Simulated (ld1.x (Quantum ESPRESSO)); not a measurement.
**PBE PAW dataset for titanium, scalar-relativistic all-electron reference.**

ld1.x (Quantum ESPRESSO) 7.5 input, shortened:

```
&input
   title='Ti', zed=22., rel=1, dft='PBE', iswitch=3,
   config='[Ar] 3d2 4s1.5 4p0'
 /
 &inputp
   pseudotype=3, lpaw=.true., tm=.true., lloc=-2, rcloc=1.70,
   nlcc=.true., new_core_ps=.true., rcore=1.30,
   which_augfun='BESSEL', rmatch_augfun=1.10
 /
6
3S  1  0   2.00   0.00  1.50  1.95  0.0
4S  2  0   1.50   0.00  1.50  1.95  0.0
3P  2  1   6.00   0.00  2.05  2.40  0.0
4P  3  1   0.00   0.00  2.05  2.40  0.0
3D  3  2   2.00   0.00  1.10  1.30  0.0
3D  3  2   0.00   3.85  1.10  1.30  0.0
 &test
   configts(1)='3s2 3p6 3d2 4s1.5 4p0'
 /
```

All-electron outer shells of the reference configuration (PBE, scalar-relativistic, ld1.x):

| shell | level (eV) | outermost node (bohr) | outermost maximum (bohr) |
| --- | --- | --- | --- |
| 2p | -447.70 | – | 0.22 |
| 3s | -66.09 | 0.40 | 0.87 |
| 3p | -42.33 | 0.37 | 0.90 |
| 3d | -7.65 | – | 0.98 |
| 4s | -7.32 | 1.24 | 2.85 |
| 4p | -3.93 | 1.38 | 3.57 |

Question: Estimate the cutoffs (Ry, on a coarse ladder) from which the occupation-weighted sum of valence levels, in a spherical-Bessel basis at the reference potential, stays within 10 and 1 mRy of its value at 400 Ry.

Answer: 55 Ry and 90 Ry.

Question: What does a ghost test show?

Answer: No extra level below or beside the all-electron valence levels (s, p, d, f tested).

Question: Is the overlap operator S = 1 + Σ q|β⟩⟨β| positive definite (Bessel basis up to 400 Ry)?

Answer: Yes: its lowest eigenvalue is 0.09 (s channel).

Question: Which valence shell sets the plane-wave cutoff?

Answer: 3d: its level needs 70 Ry to come within 1 mRy, against 30 Ry for 4s.

Its largest configuration-test error is +2.0 meV (3s2 3p6 3d2 4s0 4p0). 1 of 7 tests not solved or not reliable. Not counted: 3s2 3p6 3d0 4s0 4p0 (solver errors, printed error -670 eV).

Time and hardware: the calculation behind this took 2.8 s (wall time) on one thread (processor not recorded).
